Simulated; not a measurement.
Ionisation ladder of rubidium, from Rb to Rb21+. Each ion is in the ground configuration listed by NIST, and IE = E(next ion) - E(this ion). All-electron calculation, Dirac Kohn-Sham, exchange-only PBE, spin-unpolarised, spherical densities, finite nucleus; open shells fill j = l - 1/2 first; Fermi nuclear charge, rms radius 4.2036 fm. Program: a radial shooting solver on a logarithmic mesh with Libxc functionals.

| species | configuration | E (hartree) | IE, Delta-SCF (eV) | IE, NIST (eV) | kind | error (eV) |
|---|---|---|---|---|---|---|
| Rb | [Kr] 5s1 | -2979.62880 | 3.896 | 4.177 | exp. | -0.281 |
| Rb+ | [Kr] | -2979.48561 | 26.145 | 27.290 | exp. | -1.144 |
| Rb2+ | [Ar] 3d10 4s2 4p5 | -2978.52479 | 38.594 | 39.247 | semi-emp. | -0.653 |
| Rb3+ | [Ar] 3d10 4s2 4p4 | -2977.10647 | 51.916 | 52.2 | semi-emp. | -0.284 |
| Rb4+ | [Ar] 3d10 4s2 4p3 | -2975.19858 | 65.995 | 68.4 | theory | -2.445 |
| Rb5+ | [Ar] 3d10 4s2 4p2 | -2972.77331 | 82.126 | 83 | theory | -0.774 |
| Rb6+ | [Ar] 3d10 4s2 4p1 | -2969.75525 | 97.689 | 98.67 | semi-emp. | -0.981 |
| Rb7+ | [Ar] 3d10 4s2 | -2966.16525 | 133.26 | 132.8 | semi-emp. | +0.5 |
| Rb8+ | [Ar] 3d10 4s1 | -2961.26818 | 151.16 | 150.63 | exp. | +0.5 |
| Rb9+ | [Ar] 3d10 | -2955.71312 | 275.11 | 277.1 | exp. | -2.0 |
| Rb10+ | [Ar] 3d9 | -2945.60299 | 315.73 | 313 | theory | +2.6 |
| Rb11+ | [Ar] 3d8 | -2934.00006 | 358.15 | 356 | theory | +2.2 |
| Rb12+ | [Ar] 3d7 | -2920.83825 | 402.32 | 400 | theory | +2.3 |
| Rb13+ | [Ar] 3d6 | -2906.05339 | 448.18 | 443 | theory | +5.2 |
| Rb14+ | [Ar] 3d5 | -2889.58297 | 495.71 | 502 | theory | -6.3 |
| Rb15+ | [Ar] 3d4 | -2871.36602 | 547.14 | 550 | theory | -2.9 |
| Rb16+ | [Ar] 3d3 | -2851.25912 | 598.09 | 601 | theory | -2.9 |
| Rb17+ | [Ar] 3d2 | -2829.27969 | 650.60 | 654 | theory | -3.4 |
| Rb18+ | [Ar] 3d1 | -2805.37048 | 704.63 | 706 | theory | -1.4 |
| Rb19+ | [Ar] | -2779.47568 | 857.27 | 857 | semi-emp. | +0.3 |
| Rb20+ | [Ne] 3s2 3p5 | -2747.97170 | 908.07 | 905 | semi-emp. | +2.8 |
| Rb21+ | [Ne] 3s2 3p4 | -2714.60066 | 959.58 | 959 | semi-emp. | +0.7 |

Reference values: NIST Atomic Spectra Database (exp. = measured, semi-emp. = semi-empirical, theory = theoretical value adopted there). Errors are taken from the NIST values before rounding. The ionisation energy per charge of the ion left behind rises most, in proportion, at Rb+ ([Kr]), from 3.896 to 13.073 eV. Against the entries that are not theoretical the mean signed error is -1.2 % and the largest -6.7 %. Spin polarisation and multiplet splitting are left out, so open shells lie too high by an amount that depends on their filling.

Beside tabulated values, note that spin-unpolarised runs miss the spin-polarisation part of the exchange energy of open shells.

Timing: 23 timed runs behind this took 0.05 to 0.09 s of wall time each (median 0.06 s), on one thread (processor not recorded).
